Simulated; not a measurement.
Values are calculated unless marked as measured or tabulated.
All-electron atom: Al4+ in [He] 2s2 2p5.

Code: a radial shooting solver on a logarithmic mesh with Libxc functionals. Model: Dirac Kohn-Sham, PBE, spin-unpolarised, spherical densities, finite nucleus; open shells fill j = l - 1/2 first; Fermi nuclear charge, rms radius 3.061 fm.

Energy parts (hartree):
| part | energy |
|---|---|
| total | -236.27554 |
| kinetic | 236.90195 |
| electron-nucleus | -542.31769 |
| Hartree | 85.72132 |
| exchange-correlation | -16.58110 |

Orbitals (lengths in bohr, moments of r in powers of bohr; r(90%) holds 90 % of the orbital's charge):
| orbital | occ. | eigenvalue (hartree) | <r^2> | <r> | r(90%) | <1/r> | small-component weight |
|---|---|---|---|---|---|---|---|
| 1s1/2 | 2 | -58.44977 | 0.01943 | 0.1201 | 0.215 | 12.64 | 2.11e-03 |
| 2s1/2 | 2 | -6.47863 | 0.4336 | 0.6035 | 0.947 | 2.425 | 3.08e-04 |
| 2p1/2 | 2 | -5.10732 | 0.3991 | 0.5648 | 0.943 | 2.324 | 2.89e-04 |
| 2p3/2 | 3 | -5.08925 | 0.4015 | 0.5667 | 0.946 | 2.314 | 2.88e-04 |

The highest occupied level is 2p3/2 at -138.49 eV. For comparison, the ionisation energy in NIST's Atomic Spectra Database is 153.83 eV (semi-empirical). In exact Kohn-Sham theory the highest level is minus the ionisation energy, but local and semilocal functionals leave it too shallow, through self-interaction and a potential that decays too fast; potentials with the right tail come closer. The density falls to 0.001 e/bohr^3 at r = 1.84 bohr. Summed over all electrons, <r^2> = 2.909 bohr^2, which gives a Langevin (diamagnetic) susceptibility term of -2.3 x 10^-6 cm^3/mol.

Beside tabulated values, note that spin-unpolarised runs miss the spin-polarisation part of the exchange energy of open shells.

Time and hardware: the run behind this needed 0.06 s of wall time on one thread (processor not recorded).
